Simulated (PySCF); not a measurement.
**Si2GeH10N2O**

The system: Si2GeH10N2O, a small molecule; neutral, singlet. The structure, one conformer, was relaxed in the gas phase by PBE0-D3(BJ)/def2-SVP. No frequency run checks that it is a minimum.

SMILES: N[Si](O)([GeH3])N[SiH3]

```xyz
16

Si   -0.436   -0.616   -0.213
N     1.204   -0.499   -0.736
Si    2.502    0.189    0.202
Ge   -1.761    1.305   -0.697
N    -0.360   -0.727    1.502
O    -1.031   -1.922   -1.069
H     1.423   -0.836   -1.667
H     2.131    1.524    0.762
H     3.671    0.353   -0.716
H     2.933   -0.677    1.344
H    -3.190    1.193   -0.114
H    -1.915    1.492   -2.220
H    -1.139    2.594   -0.127
H    -1.094   -0.367    2.098
H     0.175   -1.458    1.960
H    -1.986   -2.030   -1.067
```
(Å; atoms numbered from 1)

Shieldings: GIAO PBE0/pcSseg-1. Shifts are against computed references at the same level: H TMS (σ 31.27 ppm), Si TMS (σ 352.0 ppm). Core levels by delta-SCF with SCAN, pcX-2 on the ionised atom and pcseg-1 elsewhere, spin-free X2C (2p3/2 is the spin-free 2p value less a third of a first-order spin-orbit splitting); from the vacuum level, for chosen atoms.

Task: Give the shieldings and core levels atom by atom.

Result: 
```tsv
atoms	bonded to	σ (ppm)	δ (ppm)	core level (eV)
Si1	1 Ge + 2 N + 1 O	372.0	-20.0	2p3/2 107.23
N2	2 Si + 1 H	245.1	-	1s 403.97
Si3	1 N + 3 H	409.7	-57.7	2p3/2 106.87
Ge4	1 Si + 3 H	1712.0	-	-
N5	1 Si + 2 H	218.2	-	1s 404.65
O6	1 Si + 1 H	240.5	-	1s 538.19
H7	1 N	30.92	0.35	-
H8 H9 H10	1 Si	26.63	4.64	-
H11 H12 H13	1 Ge	28.01	3.26	-
H14	1 N	30.22	1.04	-
H15	1 N	29.93	1.33	-
H16	1 O	29.66	1.61	-
```

Values are those of this one static structure, with the three H of a rotating XH3 group averaged; atoms that internal rotation interchanges would show their mean in an NMR spectrum.

Task: Which of Si1, Si3 holds its core electrons tightest, and by how much against the loosest?

Result: Si1 (bonded to 1 Ge + 2 N + 1 O), by 0.36 eV over Si3 (bonded to 1 N + 3 H).

Task: By CAM-B3LYP/def2-SVPD (TDDFT singlets, Tamm-Dancoff triplets, ionisation by delta-SCF), where does absorption start, and what does vertical ionisation take?

Result: The lowest singlet lies at 6.39 eV (f 0.056), the strongest of the first 6 at 7.33 eV (f 0.121), the lowest triplet at 6.07 eV; vertical ionisation takes 9.14 eV.

Shieldings and excitations lack spin-orbit coupling, which matters at and next to atoms heavier than Zn.

Time and hardware: 3 timed runs behind this (inputs of 16 atoms) took 33 s to 4.7 min of wall time each, on one thread of Arm Neoverse V1. Among them: PBE0/pcSseg-1 NMR shielding, 33 s; TDDFT CAM-B3LYP/def2-SVPD, 4.7 min. The times give a sense of scale, and aren't a controlled comparison. The hosts were shared, so the times are rough.
